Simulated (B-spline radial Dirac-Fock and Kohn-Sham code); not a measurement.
## X-ray emission lines of Th³⁺

System: Th³⁺, configuration [Rn] 5f1, inside a Watson sphere of charge -3 and radius 1.6 Å (a model of the Madelung potential; inside it an electron's potential energy is raised by 27.0 eV).

The run's input, task.json:

```json
{"items": [{
  "Z": 90,
  "q": 3,
  "cfg": [[1, 0, 2], [2, 0, 2], [2, 1, 6], [3, 0, 2], [3, 1, 6], [3, 2, 10], [4, 0, 2], [4, 1, 6], [4, 2, 10], [4, 3, 14], [5, 0, 2], [5, 1, 6], [5, 2, 10], [5, 3, 1], [6, 0, 2], [6, 1, 6]],
  "A": 232,
  "rrms": 5.7848,
  "watson": [-3, 1.6],
  "do": ["binding"]
}]}
```

Launch: `python xray_run.py task.json out`

Model: Dirac-Fock energy differences between relaxed states, corrected for Breit and QED terms. Program: a B-spline atomic structure program. A line energy is the difference of two single-hole energies; the list is a selection of electric-dipole transitions between resolved j subshells. Correlation and solid-state effects are left out.

| line | energy (eV) | wavelength (Å) |
| --- | --- | --- |
| K-P3 | 109625.0 | 0.11310 |
| K-P2 | 109616.9 | 0.11311 |
| K-O3 | 109453.5 | 0.11328 |
| K-O2 | 109407.4 | 0.11332 |
| Kβ2' | 108669.5 | 0.11409 |
| Kβ2'' | 108465.7 | 0.11431 |
| Kβ1 | 105589.5 | 0.11742 |
| Kβ3 | 104805.4 | 0.11830 |
| Kα1 | 93342.6 | 0.13283 |
| Kα2 | 89950.0 | 0.13784 |
| L1-P3 | 20460.0 | 0.60598 |
| L1-P2 | 20451.9 | 0.60622 |
| Lγ4 | 20288.5 | 0.61111 |
| L1-O2 | 20242.3 | 0.61250 |
| L2-P1 | 19647.0 | 0.63106 |
| Lγ6 | 19598.2 | 0.63263 |
| Lγ3 | 19504.4 | 0.63567 |
| L2-O1 | 19394.9 | 0.63926 |
| Lγ2 | 19300.6 | 0.64238 |
| Lγ1 | 18974.3 | 0.65343 |

Values without a named source are computed, but for edge energies of neutral atoms, which are taken from tables.
